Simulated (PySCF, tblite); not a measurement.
Isomers of C4H7ClOSi, one GFN2-xTB conformer each. Single-point energies are computed at PBE0/pcSseg-1 (PySCF, gas phase, no added dispersion term), electronic only.

Question: Rank them by PBE0/pcSseg-1 energy, lowest first (kcal/mol).
A. `[CH3:1][SiH2:2]/[CH:3]=[C:4](/[Cl:5])[CH:6]=[O:7]` with C1–Si2–C3–C4 -75°, C3–C4–C6–O7 2°
B. `[CH3:1]/[CH:2]=[C:3](\[SiH3:4])[C:5](=[O:6])[Cl:7]` with C2–C3–C5–O6 155°
C. `[CH3:1][O:2][C:3]1=[C:4]([SiH2:5][Cl:6])[CH2:7]1` with C1–O2–C3–C4 -1°, C3–C4–Si5–Cl6 -1°

Answer: B (0.0), A (3.8), C (17.2).

As drawn, the lowest has a C=O bond, which the highest lacks; the highest has a three-membered ring, which the lowest lacks. GFN2-xTB itself gives, in the same order: 0.0, 18.3, 10.1. Both levels put the same isomer lowest; measured from each level's own lowest isomer, the values differ by up to 14.5 kcal/mol (C[SiH2]/C=C(/Cl)C=O: 18.3 against 3.8).

Which frontier levels, dipoles and rotational constants go with these structures?

```json
{"SMILES": "C/C=C(\\[SiH3])C(=O)Cl", "HOMO (eV, PBE0/pcSseg-1)": "-8.19", "LUMO (eV)": "-2.07", "dipole (D)": "4.20", "A, B, C (MHz)": "2334, 1287, 864.1"}
{"SMILES": "C[SiH2]/C=C(/Cl)C=O", "HOMO (eV, PBE0/pcSseg-1)": "-8.02", "LUMO (eV)": "-2.64", "dipole (D)": "0.79", "A, B, C (MHz)": "3487, 992.6, 864.7"}
{"SMILES": "COC1=C([SiH2]Cl)C1", "HOMO (eV, PBE0/pcSseg-1)": "-6.73", "LUMO (eV)": "0.05", "dipole (D)": "0.60", "A, B, C (MHz)": "2470, 1237, 841.4"}
```

What happens when harmonic zero-point energies from GFN2-xTB frequencies are added?

```tsv
SMILES	ZPE (kcal/mol)	electronic (kcal/mol)	with ZPE (kcal/mol)
C/C=C(\[SiH3])C(=O)Cl	58.2	0.0	0.0
C[SiH2]/C=C(/Cl)C=O	59.2	3.8	4.7
COC1=C([SiH2]Cl)C1	60.3	17.2	19.3
```

The zero-point energies span 2.1 kcal/mol. The order is unchanged.

As an exercise, what shares would exp(−E/RT) give at 500 K from these electronic energies alone (no entropy, no degeneracies)?

RT = 0.994 kcal/mol: C/C=C(\[SiH3])C(=O)Cl 97.8 %, C[SiH2]/C=C(/Cl)C=O 2.2 %, COC1=C([SiH2]Cl)C1 under 0.1 %.

Wall times with 14 atoms in the input: PBE0/pcSseg-1 NMR shielding in PySCF (3 runs), 21 to 36 s each. They ran on one thread of various Arm Neoverse processors. The times give a sense of scale. The hosts were shared with other jobs.
